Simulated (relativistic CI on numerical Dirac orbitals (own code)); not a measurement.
## Inner-shell lines of Bi⁶⁰⁺

Method of calculation: Dirac-Coulomb-Breit CI, KLI orbitals optimised for each configuration, model QED (radiative potential, 1s self-energy scaled to tabulated hydrogen-like ionisation energies), unscaled Slater integrals (own radial code, finite nucleus).

Configuration list (outside the closed core 1s2 2p6 3s2 3p6): 2s²3d⁵, 2s3d⁵4p. Levels of other configurations are missing.

The table holds the strongest lines. The upper levels have an inner-shell vacancy. Auger decay, open to those above the ionisation limit, is not computed, and radiative decays to configurations outside the model are missing too. Absolute energies can be off by a few tenths of a per cent, so close lines can change order. LS names give the leading component, which can be well under half, for lower levels too. Brackets number the levels in order of energy.

```csv
λ (Å),Upper,Lower,A (s⁻¹),gA (s⁻¹)
0.744671,2s3d⁵4p ⁴D°7/2 [39],2s²3d⁵ ²D5/2 [1],2.03e+14,1.63e+15
0.744533,2s3d⁵4p ⁴G°11/2 [50],2s²3d⁵ ²G9/2 [6],1.30e+14,1.56e+15
0.744519,2s3d⁵4p ⁴G°9/2 [44],2s²3d⁵ ⁴G7/2 [3],1.73e+14,1.73e+15
0.744471,2s3d⁵4p ⁴H°13/2 [46],2s²3d⁵ ²H11/2 [4],2.07e+14,2.90e+15
0.744262,2s3d⁵4p ⁴K°13/2 [90],2s²3d⁵ ⁴G11/2 [12],1.84e+14,2.58e+15
0.744192,2s3d⁵4p ²K°15/2 [93],2s²3d⁵ ²I13/2 [15],2.09e+14,3.34e+15
0.744114,2s3d⁵4p ⁴G°11/2 [104],2s²3d⁵ ²H9/2 [19],1.77e+14,2.13e+15
0.744087,2s3d⁵4p ²H°11/2 [136],2s²3d⁵ ²G9/2 [25],2.06e+14,2.47e+15
0.743984,2s3d⁵4p ²F°7/2 [146],2s²3d⁵ ²D5/2 [27],2.05e+14,1.64e+15
0.743937,2s3d⁵4p ²H°11/2 [224],2s²3d⁵ ²G9/2 [32],1.33e+14,1.59e+15
0.743879,2s3d⁵4p ⁴G°9/2 [214],2s²3d⁵ ²F7/2 [29],1.82e+14,1.82e+15
0.743831,2s3d⁵4p ²I°13/2 [215],2s²3d⁵ ²H11/2 [30],2.08e+14,2.91e+15
0.743651,2s3d⁵4p ²H°9/2 [237],2s²3d⁵ ²G7/2 [34],1.81e+14,1.81e+15
0.743388,2s3d⁵4p ²F°7/2 [364],2s²3d⁵ ²D5/2 [37],2.07e+14,1.66e+15
0.743312,2s3d⁵4p ²F°7/2 [142],2s²3d⁵ ²G9/2 [25],2.00e+14,1.60e+15
0.743175,2s3d⁵4p ²H°11/2 [118],2s²3d⁵ ²I13/2 [15],1.74e+14,2.09e+15
0.74292,2s3d⁵4p ²G°9/2 [236],2s²3d⁵ ²H11/2 [30],1.55e+14,1.55e+15
0.734737,2s3d⁵4p ⁴G°11/2 [168],2s²3d⁵ ²H11/2 [4],1.59e+14,1.90e+15
0.73461,2s3d⁵4p ⁴G°11/2 [267],2s²3d⁵ ⁴G11/2 [12],1.72e+14,2.06e+15
0.734573,2s3d⁵4p ²I°13/2 [271],2s²3d⁵ ²I13/2 [15],1.72e+14,2.41e+15
0.734565,2s3d⁵4p ²H°11/2 [273],2s²3d⁵ ²I13/2 [15],2.08e+14,2.50e+15
0.734358,2s3d⁵4p ²H°11/2 [391],2s²3d⁵ ²H11/2 [30],1.44e+14,1.72e+15
0.734298,2s3d⁵4p ²G°9/2 [205],2s²3d⁵ ²F7/2 [8],1.68e+14,1.68e+15
0.734274,2s3d⁵4p ⁴H°13/2 [393],2s²3d⁵ ²H11/2 [30],1.12e+14,1.57e+15
0.734249,2s3d⁵4p ²G°9/2 [395],2s²3d⁵ ²H11/2 [30],2.06e+14,2.06e+15
0.73417,2s3d⁵4p ²I°13/2 [183],2s²3d⁵ ²H11/2 [4],1.71e+14,2.40e+15
0.734162,2s3d⁵4p ²G°9/2 [182],2s²3d⁵ ⁴G7/2 [3],1.64e+14,1.64e+15
0.734111,2s3d⁵4p ²H°11/2 [196],2s²3d⁵ ²G9/2 [6],1.84e+14,2.21e+15
0.733983,2s3d⁵4p ²K°15/2 [298],2s²3d⁵ ²I13/2 [15],1.95e+14,3.12e+15
0.733979,2s3d⁵4p ²F°5/2 [443],2s²3d⁵ ²D3/2 [36],2.69e+14,1.62e+15
0.733969,2s3d⁵4p ²H°11/2 [358],2s²3d⁵ ²G9/2 [25],1.91e+14,2.29e+15
0.733947,2s3d⁵4p ⁴F°9/2 [287],2s²3d⁵ ⁴D7/2 [13],1.65e+14,1.65e+15
0.733872,2s3d⁵4p ⁴H°13/2 [290],2s²3d⁵ ⁴G11/2 [12],1.72e+14,2.40e+15
0.733783,2s3d⁵4p ⁴F°9/2 [407],2s²3d⁵ ²F7/2 [29],1.66e+14,1.66e+15
0.733695,2s3d⁵4p ²I°13/2 [411],2s²3d⁵ ²H11/2 [30],1.47e+14,2.05e+15
```

Time and hardware: the calculation behind this took 0.91 s of wall time on one thread (processor not recorded).
